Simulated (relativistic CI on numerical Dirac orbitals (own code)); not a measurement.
## Energy levels of Rn17+

Computed by Dirac-Coulomb-Breit CI, KLI orbitals optimised for each configuration, a model potential for QED, unscaled Slater integrals (own radial code, finite nucleus).

Configurations in the expansion (outside the closed core [Kr] 4d10 4f14): 5s²5p⁶5d, 5s²5p⁶5f, 5s²5p⁵5d², 5s²5p⁶6s, 5s²5p⁶5g, 5s5p⁶5d², 5s²5p⁶6p, 5s²5p⁵5d5f, 5s²5p⁶6d, 5s²5p⁵5d5g, 5s5p⁶5d5f, 5s²5p⁵5d6s, 5s²5p⁶7s, 5p⁶5d³, 5p⁵5d⁴. Double excitations out of closed p, d and f shells are left out; levels of such configurations are missing from the list, as are those of other unlisted configurations, and high levels can miss mixing partners. These lack a partner that the ground configuration has and come out too high: 5s²5p⁵5d5f, 5s²5p⁵5d5g, 5s²5p⁵5d6s.

The lowest level is 5s²5p⁶5d ²D3/2, with 100 % of that term; Hund's rules for 5s²5p⁶5d give ²D with J = 3/2, in agreement.

```csv
No.,Configuration,Term,J,E (cm⁻¹),%,Next component (%),Lifetime (s)
1,5s²5p⁶5d,²D,3/2,0,100,,
2,5s²5p⁶5d,²D,5/2,50824,99,,7.08e-04
3,5s²5p⁵5d²,⁴D°,1/2,625599,90,9 ²P°,2.74e-09
4,5s²5p⁵5d²,⁴D°,3/2,626964,53,21 ⁴F°,4.37e-09
5,5s²5p⁵5d²,⁴F°,5/2,640496,39,19 ²D°,1.72e-09
6,5s²5p⁵5d²,⁴G°,7/2,649642,37,28 ²G°,6.13e-09
7,5s²5p⁵5d²,⁴D°,5/2,668797,44,26 ⁴P°,1.93e-08
8,5s²5p⁵5d²,⁴P°,3/2,675290,36,19 ²P°,8.60e-10
9,5s²5p⁵5d²,⁴D°,7/2,681132,50,30 ⁴F°,2.13e-09
10,5s²5p⁵5d²,⁴G°,9/2,681432,71,14 ⁴F°,1.33e-03
11,5s²5p⁶6s,²S,1/2,687888,100,,9.98e-08
12,5s²5p⁵5d²,²D°,3/2,691191,40,34 ⁴D°,2.91e-10
13,5s²5p⁵5d²,⁴P°,5/2,692268,41,36 ²F°,2.02e-09
14,5s²5p⁵5d²,⁴G°,11/2,695567,58,42 ²H°,2.21e-02
15,5s²5p⁵5d²,²G°,7/2,703311,46,30 ²F°,1.02e-08
16,5s²5p⁵5d²,⁴P°,1/2,710629,35,28 ²P°,6.38e-09
17,5s²5p⁵5d²,²F°,7/2,719317,41,30 ⁴D°,3.22e-09
18,5s²5p⁵5d²,²D°,5/2,721885,41,35 ⁴D°,2.52e-10
19,5s²5p⁵5d²,²D°,3/2,727847,33,26 ⁴S°,2.03e-09
20,5s²5p⁵5d²,²G°,9/2,728884,49,38 ⁴F°,1.08e-03
21,5s²5p⁵5d²,²H°,11/2,737112,58,42 ⁴G°,5.18e-04
22,5s²5p⁵5d²,²D°,5/2,744532,42,27 ²F°,1.85e-10
23,5s²5p⁵5d²,²F°,7/2,747525,42,34 ⁴D°,1.57e-10
24,5s²5p⁵5d²,²F°,5/2,748249,40,27 5s²5p⁶5f ²F°,2.24e-11
25,5s²5p⁵5d²,²G°,9/2,758335,55,24 ⁴F°,2.53e-04
26,5s²5p⁵5d²,²P°,1/2,766510,61,20 ²S°,1.23e-10
27,5s²5p⁵5d²,²D°,3/2,775177,36,33 ⁴F°,4.09e-12
28,5s²5p⁵5d²,²F°,7/2,794373,38,24 ⁴D°,1.21e-10
29,5s²5p⁵5d²,²P°,3/2,810762,65,21 ²D°,6.49e-10
30,5s²5p⁵5d²,²P°,1/2,813177,55,28 ⁴D°,3.31e-12
```

Energies count from the lowest computed level; ° marks odd parity; lifetimes are radiative, by E1, M1, E2, M2, E3 decay to levels of this space only.

The mean weight of the leading LS term, summed over parents, in these 30 levels is 53 %, and that of the leading jj configuration (from the same eigenvectors) 88 %, so jj coupling describes them better and the LS labels are nominal.

At this charge energies of transitions that change n are usually good to better than 1 %, and those within a shell (Δn = 0) to a few per cent.

LS names give the leading component of a level, which can be under half, so a name can repeat, a term be missing and a line seem to break the LS rules.

Run time: the run behind this took 0.98 s on one thread of Intel Xeon 6975P-C (Granite Rapids). The host was shared with other jobs, which can slow a run.
